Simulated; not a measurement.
IrC6⁻. The state is a singlet with charge -1. Geometry r2SCAN-D4/def2-SVPD, basis def2-TZVPD.

```xyz
7

Ir   -1.7962   -0.0620   -0.1354
C     2.2950    1.1718    0.9670
C     1.0908    0.7618    0.6084
C    -2.1113   -1.5020   -1.1976
C     3.4643    1.5717    1.3164
C    -0.0982    0.4092    0.2924
C    -2.8443   -2.3506   -1.8512
```

```json
{"run": "A", "HOMO (eV)": "-1.79", "LUMO (eV)": "-1.72"}
{"run": "B", "HOMO (eV)": "-1.96", "LUMO (eV)": "-1.73"}
{"run": "C", "HOMO (eV)": "-2.34", "LUMO (eV)": "-1.54"}
{"run": "D", "HOMO (eV)": "-2.78", "LUMO (eV)": "-1.19"}
{"run": "E", "HOMO (eV)": "-1.71", "LUMO (eV)": "-1.63"}
{"run": "F", "HOMO (eV)": "-4.84", "LUMO (eV)": "0.48"}
```

In the def2 sets Ir takes a core potential; there is no spin–orbit coupling. No other spin state of charge -1 was run. Another isomer (singlet) lies 1.83 eV lower at PBE0-D4/def2-TZVPD; other spin states weren't run for this one.

Problem. The runs used PBE, PBE0, r2SCAN, r2SCANh, revPBE, ωB97X-V. Estimate which is which.

Solution. A PBE (0 % exact exchange); B r2SCAN (0 % exact exchange); C r2SCANh (10 % exact exchange); D PBE0 (25 % exact exchange); E revPBE (0 % exact exchange); F ωB97X-V (range-separated). Exact exchange lowers occupied and raises empty levels; among semilocal functionals meta-GGAs tend to open the gap a little, and such runs are hard to tell apart. The gap grows from 0.07 eV (PBE) to 5.32 eV (ωB97X-V). The restricted singlet is unstable towards broken spin symmetry in Hartree–Fock (as tested in another run); at PBE-D4/def2-TZVPD, r2SCAN-D4/def2-TZVPD, r2SCANh-D4/def2-TZVPD, PBE0-D4/def2-TZVPD and others this wasn't settled.

Timing: 6 timed runs behind this (inputs of 7 atoms) needed 3.5 to 36 s of wall time each (median 7 s), on 4 threads of Arm Neoverse V1. Of these: PBE-D4/def2-TZVPD single point, 3.5 s; r2SCAN-D4/def2-TZVPD single point, 5.5 s; PBE0-D4/def2-TZVPD single point, 8.5 s; r2SCANh-D4/def2-TZVPD single point, 9.5 s; wB97X-V/def2-TZVPD single point, 36 s. Each time covers all that its run computed. The hosts were shared, and the program was a development build.
